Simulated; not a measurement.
Species: Sg3+. Configuration: [Rn] 5f14 6d3. Calculated with a radial shooting solver on a logarithmic mesh with Libxc functionals: scalar-relativistic Kohn-Sham, PBE, spin-polarised, spherical densities, point nucleus; open shells are filled with parallel spins first (spin-orbit coupling, left out, can overturn this in heavy ions).

Local quantities along the radius. ELF = 1/(1 + alpha^2) is the electron localisation function; alpha = (tau - tau_W)/tau_unif compares the Pauli kinetic energy density with that of the uniform gas (summed over spins); 4 pi r^2 rho is in e/bohr. tau is taken from the large components.

r (bohr)     ELF    alpha  4 pi r^2 rho
0.0005535  1.000  0.01229         26.25
0.0007562  1.000  0.01487         37.24
0.001033   1.000  0.01856         51.96
0.0014     0.999  0.02394         70.34
0.001913   0.999  0.03277         93.13
0.002592   0.998  0.04756         117.6
0.003542   0.994  0.07619         141.5
0.004838   0.982   0.1365         158.4
0.006557   0.931   0.2717         162.2
0.008958   0.735   0.6006         152.3
0.01214    0.422    1.170         139.4
0.01659    0.346    1.374         144.4
0.02266    0.570   0.8687         179.5
0.03071    0.747   0.5815         215.1
0.04195    0.647   0.7381         205.5
0.05686    0.363    1.324         173.7
0.07768    0.511   0.9774         194.1
0.1061     0.695   0.6625         211.9
0.1438     0.403    1.218         156.6
0.1965     0.487    1.027         152.9
0.2663     0.705   0.6468         153.1
0.3638     0.355    1.347         80.11
0.497      0.506   0.9876         63.19
0.6735     0.617   0.7876         54.96
0.9202     0.462    1.079         31.17
1.247      0.519   0.9626         16.81
1.704      0.481    1.039         6.995
2.328      0.260    1.688         2.002
3.154      0.081    3.378        0.4100
4.309      0.008    11.44       0.04182
5.84       0.000    87.39      0.001413

On this mesh the ELF has minima near r = 0.014, 0.057, 0.17, 0.42, 0.92 bohr, which separate the shells, and maxima near 0.031 (0.75), 0.11 (0.69), 0.27 (0.71), 0.58 (0.64), 1.5 (0.53).

Time and hardware: the run behind this needed 0.4 s of wall time on one thread of Arm Neoverse V2. The host was shared, so the time is rough.
